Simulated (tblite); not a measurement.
Parent: `[CH3:1]/[C:2](=[CH:3]\[F:4])[SiH:5]1[S:6][CH2:7][CH2:8][S:9]1` with C1–C2–Si5–S6 180°, C2–Si5–S6–C7 -139°, Si5–S6–C7–C8 47°, S6–C7–C8–S9 -60°, C7–C8–S9–Si5 37°, C5H9FS2Si.

Computed geometry: GFN2-xTB, gas phase. One conformer each, not checked by frequencies here.

| coordinate of the parent | value |
| --- | --- |
| C1–C2 | 1.496 Å |
| C2=C3 | 1.326 Å |
| C3–F4 | 1.344 Å |
| C2–Si5 | 1.873 Å |
| Si5–S6 | 2.146 Å |
| S6–C7 | 1.825 Å |
| C7–C8 | 1.510 Å |
| C8–S9 | 1.829 Å |
| Si5–S9 | 2.152 Å |
| C1–C2–C3 | 122.6° |
| C1–C2–Si5 | 116.5° |
| C3–C2–Si5 | 120.9° |
| C2–C3–F4 | 122.6° |
| C2–Si5–S6 | 111.7° |
| C2–Si5–S9 | 113.5° |
| S6–Si5–S9 | 100.5° |
| Si5–S6–C7 | 94.2° |
| S6–C7–C8 | 110.8° |
| C7–C8–S9 | 111.4° |
| Si5–S9–C8 | 95.8° |

How does the shared frame change in `[CH3:1][C:2](=[C:3]([F:4])[F:5])[SiH:6]1[S:7][CH2:8][CH2:9][S:10]1` with C1–C2–Si6–S7 54°, C2–Si6–S7–C8 -139°, Si6–S7–C8–C9 48°, S7–C8–C9–S10 -60°, C8–C9–S10–Si6 35°, C5H8F2S2Si? Atoms pair as C1 = C1, C2 = C2, C3 = C3, F4 = F4, Si5 = Si6, S6 = S10, C7 = C9, C8 = C8, S9 = S7 (parent first).

| parent | relative | value in the relative | change |
| --- | --- | --- | --- |
| C1–C2 | C1–C2 | 1.498 Å | +0.002 |
| C2=C3 | C2=C3 | 1.317 Å | -0.009 |
| C3–F4 | C3–F4 | 1.333 Å | -0.011 |
| C2–Si5 | C2–Si6 | 1.878 Å | +0.005 |
| Si5–S6 | Si6–S10 | 2.150 Å | +0.004 |
| S6–C7 | S10–C9 | 1.830 Å | +0.005 |
| C7–C8 | C9–C8 | 1.510 Å | 0.000 |
| C8–S9 | C8–S7 | 1.824 Å | -0.005 |
| Si5–S9 | Si6–S7 | 2.145 Å | -0.007 |
| C1–C2–C3 | C1–C2–C3 | 121.7° | -0.9 |
| C1–C2–Si5 | C1–C2–Si6 | 120.2° | +3.7 |
| C3–C2–Si5 | C3–C2–Si6 | 118.1° | -2.8 |
| C2–C3–F4 | C2–C3–F4 | 124.9° | +2.3 |
| C2–Si5–S6 | C2–Si6–S10 | 111.6° | -0.1 |
| C2–Si5–S9 | C2–Si6–S7 | 109.2° | -4.3 |
| S6–Si5–S9 | S10–Si6–S7 | 100.4° | -0.1 |
| Si5–S6–C7 | Si6–S10–C9 | 96.1° | +1.9 |
| S6–C7–C8 | S10–C9–C8 | 111.5° | +0.7 |
| C7–C8–S9 | C9–C8–S7 | 110.7° | -0.7 |
| Si5–S9–C8 | Si6–S7–C8 | 93.8° | -2.0 |

Of the parent's bonds, C3–F4 changes most (-0.011 Å). Bonds of the relative outside the shared frame: C3–F5 1.331 Å. Point group C1 → C1.

How does the shared frame change in `[CH3:1][S:2]/[C:3](=[CH:4]\[F:5])[SiH:6]1[S:7][CH2:8][CH2:9][S:10]1` with C1–S2–C3–C4 -6°, S2–C3–Si6–S7 158°, C3–Si6–S7–C8 143°, Si6–S7–C8–C9 -49°, S7–C8–C9–S10 60°, C8–C9–S10–Si6 -35°, C5H9FS3Si? Atoms pair as C2 = C3, C3 = C4, F4 = F5, Si5 = Si6, S6 = S7, C7 = C8, C8 = C9, S9 = S10 (parent first).

```tsv
parent	relative	value in the relative	change
C2=C3	C3=C4	1.328 Å	+0.002
C3–F4	C4–F5	1.347 Å	+0.003
C2–Si5	C3–Si6	1.877 Å	+0.004
Si5–S6	Si6–S7	2.143 Å	-0.003
S6–C7	S7–C8	1.823 Å	-0.002
C7–C8	C8–C9	1.509 Å	-0.001
C8–S9	C9–S10	1.831 Å	+0.002
Si5–S9	Si6–S10	2.146 Å	-0.006
C3–C2–Si5	C4–C3–Si6	121.1°	+0.2
C2–C3–F4	C3–C4–F5	125.7°	+3.1
C2–Si5–S6	C3–Si6–S7	110.5°	-1.2
C2–Si5–S9	C3–Si6–S10	114.4°	+0.9
S6–Si5–S9	S7–Si6–S10	100.6°	+0.1
Si5–S6–C7	Si6–S7–C8	93.4°	-0.8
S6–C7–C8	S7–C8–C9	110.6°	-0.2
C7–C8–S9	C8–C9–S10	111.5°	+0.1
Si5–S9–C8	Si6–S10–C9	95.9°	+0.1
```

Of the parent's bonds, Si5–S9 changes most (-0.006 Å). Bonds of the relative outside the shared frame: C1–S2 1.819, S2–C3 1.752 Å. Point group C1 → C1.

How does the shared frame change in `[CH3:1]/[C:2](=[CH:3]\[F:4])[SiH:5]1[S:6][CH:7]=[CH:8][S:9]1` with C1–C2–Si5–S6 175°, C5H7FS2Si? Atoms pair as C1 = C1, C2 = C2, C3 = C3, F4 = F4, Si5 = Si5, S6 = S6, C7 = C7, C8 = C8, S9 = S9 (parent first).

| parent | relative | value in the relative | change |
| --- | --- | --- | --- |
| C1–C2 | C1–C2 | 1.497 Å | +0.001 |
| C2=C3 | C2=C3 | 1.326 Å | 0.000 |
| C3–F4 | C3–F4 | 1.342 Å | -0.002 |
| C2–Si5 | C2–Si5 | 1.876 Å | +0.003 |
| Si5–S6 | Si5–S6 | 2.151 Å | +0.005 |
| S6–C7 | S6–C7 | 1.749 Å | -0.076 |
| C7–C8 | C7=C8 | 1.327 Å | -0.183 |
| C8–S9 | C8–S9 | 1.749 Å | -0.080 |
| Si5–S9 | Si5–S9 | 2.153 Å | +0.001 |
| C1–C2–C3 | C1–C2–C3 | 122.6° | 0.0 |
| C1–C2–Si5 | C1–C2–Si5 | 116.9° | +0.4 |
| C3–C2–Si5 | C3–C2–Si5 | 120.5° | -0.4 |
| C2–C3–F4 | C2–C3–F4 | 122.7° | +0.1 |
| C2–Si5–S6 | C2–Si5–S6 | 113.2° | +1.5 |
| C2–Si5–S9 | C2–Si5–S9 | 112.6° | -0.9 |
| S6–Si5–S9 | S6–Si5–S9 | 99.3° | -1.2 |
| Si5–S6–C7 | Si5–S6–C7 | 96.4° | +2.2 |
| S6–C7–C8 | S6–C7–C8 | 123.9° | +13.1 |
| C7–C8–S9 | C7–C8–S9 | 123.9° | +12.5 |
| Si5–S9–C8 | Si5–S9–C8 | 96.4° | +0.6 |

Of the parent's bonds, C7–C8 changes most (-0.183 Å). Point group C1 → C1.

How does the shared frame change in `[F:1]/[CH:2]=[CH:3]/[SiH:4]1[S:5][CH2:6][CH2:7][S:8]1` with C2–C3–Si4–S5 113°, C3–Si4–S5–C6 -107°, Si4–S5–C6–C7 -40°, S5–C6–C7–S8 60°, C6–C7–S8–Si4 -44°, C4H7FS2Si? Atoms pair as C2 = C3, C3 = C2, F4 = F1, Si5 = Si4, S6 = S8, C7 = C7, C8 = C6, S9 = S5 (parent first).

```csv
parent,relative,value in the relative,change
C2=C3,C3=C2,1.322 Å,-0.004
C3–F4,C2–F1,1.338 Å,-0.006
C2–Si5,C3–Si4,1.870 Å,-0.003
Si5–S6,Si4–S8,2.149 Å,+0.003
S6–C7,S8–C7,1.827 Å,+0.002
C7–C8,C7–C6,1.510 Å,0.000
C8–S9,C6–S5,1.829 Å,0.000
Si5–S9,Si4–S5,2.152 Å,0.000
C3–C2–Si5,C2–C3–Si4,123.4°,+2.5
C2–C3–F4,C3–C2–F1,122.2°,-0.4
C2–Si5–S6,C3–Si4–S8,109.9°,-1.8
C2–Si5–S9,C3–Si4–S5,113.3°,-0.2
S6–Si5–S9,S8–Si4–S5,100.3°,-0.2
Si5–S6–C7,Si4–S8–C7,95.1°,+0.9
S6–C7–C8,S8–C7–C6,110.9°,+0.1
C7–C8–S9,C7–C6–S5,111.2°,-0.2
Si5–S9–C8,Si4–S5–C6,95.6°,-0.2
```

Of the parent's bonds, C3–F4 changes most (-0.006 Å). Point group C1 → C1.

How does the shared frame change in `[CH3:1][C@H:2]([CH2:3][F:4])[SiH:5]1[S:6][CH2:7][CH2:8][S:9]1` with C1–C2–C3–F4 -68°, C1–C2–Si5–S6 -61°, C2–Si5–S6–C7 -116°, Si5–S6–C7–C8 -34°, S6–C7–C8–S9 60°, C7–C8–S9–Si5 -49°, C5H11FS2Si? Atoms pair as C1 = C1, C2 = C2, C3 = C3, F4 = F4, Si5 = Si5, S6 = S9, C7 = C8, C8 = C7, S9 = S6 (parent first).

```csv
parent,relative,value in the relative,change
C1–C2,C1–C2,1.525 Å,+0.029
C2=C3,C2–C3,1.520 Å,+0.194
C3–F4,C3–F4,1.376 Å,+0.032
C2–Si5,C2–Si5,1.901 Å,+0.028
Si5–S6,Si5–S9,2.145 Å,-0.001
S6–C7,S9–C8,1.823 Å,-0.002
C7–C8,C8–C7,1.510 Å,0.000
C8–S9,C7–S6,1.828 Å,-0.001
Si5–S9,Si5–S6,2.153 Å,+0.001
C1–C2–C3,C1–C2–C3,110.7°,-11.9
C1–C2–Si5,C1–C2–Si5,110.3°,-6.2
C3–C2–Si5,C3–C2–Si5,109.0°,-11.9
C2–C3–F4,C2–C3–F4,110.2°,-12.4
C2–Si5–S6,C2–Si5–S9,111.2°,-0.5
C2–Si5–S9,C2–Si5–S6,112.6°,-0.9
S6–Si5–S9,S9–Si5–S6,100.5°,0.0
Si5–S6–C7,Si5–S9–C8,93.4°,-0.8
S6–C7–C8,S9–C8–C7,110.7°,-0.1
C7–C8–S9,C8–C7–S6,111.8°,+0.4
Si5–S9–C8,Si5–S6–C7,95.9°,+0.1
```

Of the parent's bonds, C2–C3 changes most (+0.194 Å). Point group C1 → C1.

Run times: 6 timed runs behind this (GFN2-xTB geometry optimisation; inputs of 15 to 20 atoms) took 0.75 to 4.2 s of wall time each (median 1.7 s), on one thread of Arm Neoverse N1 or Arm Neoverse V2. The hosts were shared with other jobs.
